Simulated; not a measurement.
Problem. These are the eigenvalues of the occupied orbitals of an atom or ion with whole-number occupations (hartree). All-electron calculation, Dirac Kohn-Sham, LDA (Slater exchange, Perdew-Wang correlation), spin-unpolarised, spherical densities, finite nucleus; Fermi nuclear charge, rms radius of each element as measured or else 0.836 A^(1/3) + 0.57 fm. Program: a radial shooting solver on a logarithmic mesh with Libxc functionals.

1s1/2: -5396.842
2s1/2: -1080.777
2p1/2: -1049.103
2p3/2: -822.9129
3s1/2: -311.9754
3p1/2: -297.0889
3p3/2: -243.5247
3d3/2: -220.0511
3d5/2: -209.8073
4s1/2: -113.2599
4p1/2: -106.2674
4p3/2: -91.31201
4d3/2: -80.25727
4d5/2: -77.57204
4f5/2: -63.07439
4f7/2: -62.30196
5s1/2: -54.49765
5p1/2: -51.37871
5p3/2: -46.43385

Which element is it, and in what charge state? The configuration may be excited. Open shells, if any, fill j = l - 1/2 first.

Solution. Z = 101, mendelevium, charge +36: Md36+ in [Kr] 4d10 4f14 5s2 5p3. The list shows which subshells hold electrons but not how many an open one holds; the 1s level, -5396.8 hartree, gives Z - s = 103.9 by -(Z - s)^2/2, which with screening and relativity narrows Z to a few neighbours, and the depths of the outer levels then fix element, charge and occupations together.

The run behind this took 0.14 s of wall time on one thread (processor not recorded).
